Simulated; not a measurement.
The gradient vanishes at this geometry of [GaH2]+ (point group D∞h).

```xyz
3

Ga     0.0000     0.0000     0.0000
H      0.2681    -1.5116     0.1054
H     -0.2681     1.5116    -0.1054
```
Charge +1, spin multiplicity 1.

Q: A frequency calculation with PBE/def2-TZVP, unrestricted follows. What does it show?

A: Minimum. Modes (cm⁻¹): 666, 666, 2012, 2115. No other multiplicity that converged ends lower. At this point <S²> = 0.00.
